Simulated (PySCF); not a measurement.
Nd(MeCOO)3 at several levels of theory

Computed with PySCF 2.14.0 (density fitting, no spin-orbit coupling) at the geometry relaxed with PBE0:

```xyz
22
Nd(MeCOO)3 (singlet in the valence; each metal's 4f electrons, 3 of them, lie in its core potential, out of spins and levels)
Nd    0.0000    0.0000   -0.0021
O     2.1249    0.0000    1.0802
O     2.1231    0.0000   -1.1137
C     2.7598    0.0000   -0.0191
C     4.2573    0.0000   -0.0074
H     4.6594    0.0000   -1.0265
H     4.6117    0.8834    0.5435
H     4.6117   -0.8834    0.5435
O    -1.0624    1.8402    1.0802
O    -1.0615    1.8387   -1.1137
C    -1.3799    2.3901   -0.0191
C    -2.1286    3.6870   -0.0074
H    -2.3297    4.0352   -1.0265
H    -3.0709    3.5522    0.5435
H    -1.5408    4.4355    0.5435
O    -1.0624   -1.8402    1.0802
O    -1.0616   -1.8387   -1.1137
C    -1.3799   -2.3900   -0.0191
C    -2.1287   -3.6869   -0.0074
H    -2.3297   -4.0351   -1.0265
H    -1.5408   -4.4355    0.5435
H    -3.0709   -3.5521    0.5435
```

```
 level                                                          basis    state  HOMO (eV)  gap (eV)  charge on Nd1 (e)  population of f-type functions on Nd1 (polarisation alone where 4f lies in the core)  dipole about the centre of mass (D)  largest force component (eV/Å)
  PBE0  Nd lcecp-1-SVP with ECP49, O def2-SVP, C def2-SVP, H def2-SVP  singlet      -8.20      7.76               1.23                                                                                  0.08                                 0.27                            0.01
 wB97X                                                       the same  singlet     -10.66     12.37               1.24                                                                                  0.08                                 0.27                            0.12
revPBE                                                       the same  singlet      -6.39      5.09               1.04                                                                                  0.08                                 0.27                            1.30
  TPSS                                                       the same  singlet      -6.57      5.32               1.12                                                                                  0.08                                 0.25                            0.99
```

In the lcecp rows the 4f levels are missing from HOMO and gap, and the state counts the valence alone.

Charges are Mulliken's, which hang on the basis. The relaxation used the grid (50, 194), these runs (75, 302) or, all-electron (x2c bases, spin-free X2C Hamiltonian), (99, 590).

What does CAM-B3LYP with Nd lcecp-1-SVP with ECP49, O def2-SVP, C def2-SVP, H def2-SVP give here?

state singlet, HOMO (eV) -9.63, gap (eV) 10.28, charge on Nd1 (e) 1.17, population of f-type functions on Nd1 (polarisation alone where 4f lies in the core) 0.08, dipole about the centre of mass (D) 0.26, largest force component (eV/Å) 0.08. Time: 46 s on 4 threads of Arm Neoverse V1 (shared host), from an already converged density.

In the first row's basis the gap widens with exact exchange: 5.1 to 5.3 eV for revPBE, TPSS (none); 7.8 eV for PBE0 (a fixed share); 10.3 to 12.4 eV for CAM-B3LYP, wB97X (rising or full at long range).

No frequency check is given that shows the relaxed geometry to be a minimum. An lcecp potential fixes the number of 4f electrons, so in runs with it no electron can move into or out of that shell.
